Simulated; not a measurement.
MoC4N4O4⁻, that is Mo(NCO)4 with one electron more. Charge -1, multiplicity 2. Geometry PBE-D4/def2-SVP, that of the neutral singlet; atoms count from 1.

```xyz
13

Mo    0.001   -0.001    0.001
N    -0.542    0.644   -1.715
C    -0.884    1.073   -2.808
O    -1.210    1.496   -3.863
N    -1.091    1.020    1.193
C    -1.804    1.666    1.948
O    -2.502    2.285    2.674
N    -0.272   -1.792    0.612
C    -0.439   -2.933    1.020
O    -0.595   -4.033    1.422
N     1.907    0.126   -0.088
C     3.126    0.195   -0.160
O     4.304    0.254   -0.236
```

In the def2 sets Mo takes a core potential; there is no spin–orbit coupling.

Question: Estimate the Mulliken populations from the PBE0/def2-TZVP orbitals of the program.

Answer: 
```tsv
atom	charge (e)	spin (α − β)	d electrons
Mo1	1.28	0.75	4.11
N2	-0.46	-0.03	–
C3	0.22	0.06	–
O4	-0.33	0.04	–
N5	-0.46	-0.03	–
C6	0.22	0.06	–
O7	-0.33	0.04	–
N8	-0.46	-0.03	–
C9	0.22	0.06	–
O10	-0.33	0.04	–
N11	-0.46	-0.03	–
C12	0.22	0.06	–
O13	-0.33	0.04	–
```
Mulliken values depend strongly on the basis.

Question: Where does the spin sit?

Answer: Summed by element: Mo 0.75, N -0.12, C 0.22, O 0.15, of 1 unpaired in all. Largest on single atoms: Mo1 0.75, C3 0.06, C6 0.06.

Question: And the Mayer bond orders between heavy atoms (over 0.3)?

Answer: Mo1–N2 0.77 (1.91 Å); Mo1–N5 0.77 (1.91 Å); Mo1–N8 0.77 (1.91 Å); Mo1–N11 0.77 (1.91 Å); N2–C3 2.15 (1.22 Å); C3–O4 2.00 (1.18 Å); N5–C6 2.15 (1.22 Å); C6–O7 2.00 (1.18 Å); N8–C9 2.14 (1.22 Å); C9–O10 2.00 (1.18 Å); N11–C12 2.14 (1.22 Å); C12–O13 2.00 (1.18 Å).
